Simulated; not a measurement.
Results of a calculation; reference values are marked as such.
Species: Po XXXVII. Configuration: [Kr] 4d10 4f2. Code: a radial shooting solver on a logarithmic mesh with Libxc functionals. Model: Dirac Kohn-Sham, PBEsol, spin-unpolarised, spherical densities, finite nucleus; open shells are shared between the two j in proportion to 2j + 1; Fermi nuclear charge, rms radius 5.5628 fm.

Normalised radial functions P(r) = r R(r) (large component), r in bohr:

```
   r/bohr * 4p3/2, o 4f7/2 (the largest magnitude, 1.84, reaches the edge; | marks zero, & curves that meet)
0.0009653                             &
 0.001237                             &
 0.001572                             &
 0.001999                             &
 0.002541                             &
 0.003256                             o*
  0.00414                             o*
 0.005263                             o*
  0.00669                             o *
 0.008505                             o  *
   0.0109                             o   *
  0.01385                             o     *
  0.01761                             o       *
  0.02239                             o         *
  0.02869                             o           *
  0.03648                             o           *
  0.04637                             |o        *
  0.05895                             | o   *
  0.07494                           * |  o
  0.09603                  *          |     o
   0.1221            *                |         o
   0.1552              *              |              o
   0.1973                          *  |                    o
   0.2528                             |              *         o
   0.3214                             |                         o*
   0.4086                             |                     o    *
   0.5194                             |              o  *
   0.6603                             |       &
   0.8461                             | *o
    1.076                             *o
```

4p3/2: eigenvalue -1948.7 eV, 2 radial nodes at r = 0.0705, 0.205 bohr, <r> = 0.375 bohr, 90 % of the charge inside 0.537 bohr. 4f7/2: eigenvalue -1447.7 eV, 0 radial nodes, <r> = 0.351 bohr, 90 % of the charge inside 0.526 bohr.

Time and hardware: the run behind this needed 0.15 s on one thread (processor not recorded).
